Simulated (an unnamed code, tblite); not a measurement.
Forces on Ta(NEt)(OSiH3)3 (C2H14NO3Si3Ta) at its r2SCAN-D4/def2-SVP geometry. Total charge 0; singlet.

In the def2 sets Ta takes a core potential; there is no spin–orbit coupling. The xTB rows come from tblite. Single mean-field runs in def2-TZVP are fitted with def2-universal-jkfit.

GFN2-xTB (tblite), largest force 1.70 eV/Å:

```xyz
24
positions Å, forces eV/Å
Ta    0.354    0.210   -0.864    0.208   -0.064   -0.459
N    -0.432    0.318    0.731   -0.367    0.046    0.748
C    -1.046    0.332    2.018   -0.044    0.376   -0.102
C    -1.006   -1.035    2.697    0.014   -0.612    0.281
H    -0.542    1.079    2.663    0.025   -0.174   -0.109
H    -2.097    0.670    1.927    0.137   -0.146   -0.056
H    -1.487   -0.997    3.688    0.180    0.052   -0.394
H    -1.532   -1.787    2.087    0.219    0.354    0.170
H     0.034   -1.372    2.829   -0.389    0.194   -0.108
O     0.603   -1.657   -1.264   -0.146   -1.632    0.351
Si    0.439   -3.276   -0.893    0.067    0.744   -0.147
H     1.245   -4.078   -1.857   -0.158    0.373    0.160
H    -0.996   -3.676   -0.995    0.327    0.239   -0.027
H     0.926   -3.536    0.494   -0.081    0.201   -0.343
O     2.050    1.116   -0.750    1.234    0.834    0.812
Si    3.263    1.940    0.046   -0.571   -0.375   -0.340
H     3.948    2.848   -0.919   -0.290   -0.309    0.120
H     4.251    0.964    0.595   -0.335    0.137   -0.218
H     2.690    2.747    1.164    0.023   -0.255   -0.334
O    -0.803    1.047   -2.155   -1.376    0.804   -0.519
Si   -2.162    1.854   -2.688    0.622   -0.370    0.279
H    -2.818    1.054   -3.761    0.299    0.089    0.280
H    -1.762    3.183   -3.236    0.062   -0.385    0.164
H    -3.121    2.052   -1.561    0.340   -0.118   -0.210
```

PBE-D4/def2-TZVP (unnamed code), largest force 0.39 eV/Å:

```
Ta -0.045 0.022 0.070
N -0.047 0.009 0.089
C -0.084 0.139 0.100
C 0.014 -0.153 0.050
H -0.005 -0.034 -0.028
H 0.038 -0.020 -0.010
H 0.019 0.010 -0.044
H 0.028 0.044 0.032
H -0.056 0.016 -0.008
O 0.023 -0.389 -0.039
Si 0.016 0.205 -0.019
H 0.033 -0.006 -0.048
H -0.044 0.000 -0.007
H 0.012 0.004 0.041
O 0.340 0.189 0.064
Si -0.171 -0.100 -0.082
H 0.006 0.013 -0.042
H 0.018 -0.030 0.004
H -0.018 0.012 0.027
O -0.254 0.178 -0.238
Si 0.173 -0.109 0.104
H -0.006 -0.041 -0.038
H 0.032 0.038 -0.017
H -0.023 0.003 0.040
```

r2SCAN-D4/def2-TZVP (unnamed code), largest force 0.60 eV/Å:

```
Ta -0.132 0.013 0.272
N 0.058 -0.036 -0.109
C -0.137 0.249 0.151
C 0.028 -0.248 0.084
H -0.098 -0.193 -0.164
H 0.253 -0.098 0.000
H 0.118 0.011 -0.255
H 0.135 0.208 0.147
H -0.269 0.097 -0.041
O -0.045 -0.585 0.096
Si 0.042 0.577 -0.085
H -0.074 0.100 0.080
H 0.142 0.056 0.006
H -0.049 0.042 -0.140
O 0.455 0.293 0.248
Si -0.446 -0.285 -0.243
H -0.085 -0.106 0.086
H -0.114 0.097 -0.068
H 0.051 -0.096 -0.121
O -0.463 0.287 -0.230
Si 0.463 -0.284 0.230
H 0.081 0.064 0.105
H -0.020 -0.137 0.057
H 0.107 -0.026 -0.104
```

Wall time of the runs with 24 atoms in the input: PBE-D4/def2-TZVP single point in the unnamed code, 7 s on one NVIDIA H100 GPU, with 2 threads; r2SCAN-D4/def2-TZVP single point in the unnamed code, 8.5 s on one NVIDIA H100 GPU, with 2 threads. They ran on 2 threads of AMD EPYC 7R13, plus one NVIDIA H100 GPU. The times give a sense of scale, and aren't a controlled comparison. The hosts and some GPUs were shared with other jobs. The unnamed code was a development build.
